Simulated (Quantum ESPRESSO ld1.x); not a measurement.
Values are calculated unless marked as measured or tabulated.
Neutral actinium, 89 electrons, occupied as [Rn] 6d1 7s2. Code: ld1.x of Quantum ESPRESSO 7.5. Model: scalar-relativistic Kohn-Sham, PBE, spin-unpolarised, spherical densities, point nucleus.

Normalised radial functions P(r) = r R(r), r in bohr:

r,5s,5d
0.002537,0.2228,0.0002
0.004167,0.2652,0.0009
0.006897,0.2649,0.0034
0.01142,0.1624,0.0124
0.01875,-0.0818,0.0411
0.03104,-0.3702,0.1226
0.05137,-0.2993,0.2906
0.08436,0.3407,0.4476
0.1396,0.4440,0.2064
0.2293,-0.6836,-0.4976
0.3796,-0.1448,-0.3916
0.6284,1.4157,0.8460
1.032,0.7489,1.0785
1.708,0.0669,0.3494
2.827,0.0006,0.0285
4.643,0.0000,0.0004
7.686,0.0000,0.0000
12.62,0.0000,0.0000
20.89,0.0000,0.0000

5s: eigenvalue -262.78 eV, 4 radial nodes at r = 0.0163, 0.0668, 0.173, 0.394 bohr, <r> = 0.714 bohr, 90 % of the charge inside 1.01 bohr. 5d: eigenvalue -80.129 eV, 2 radial nodes at r = 0.163, 0.452 bohr, <r> = 0.961 bohr, 90 % of the charge inside 1.40 bohr.

Run time: the calculation behind this needed 0.78 s on one thread (processor not recorded).
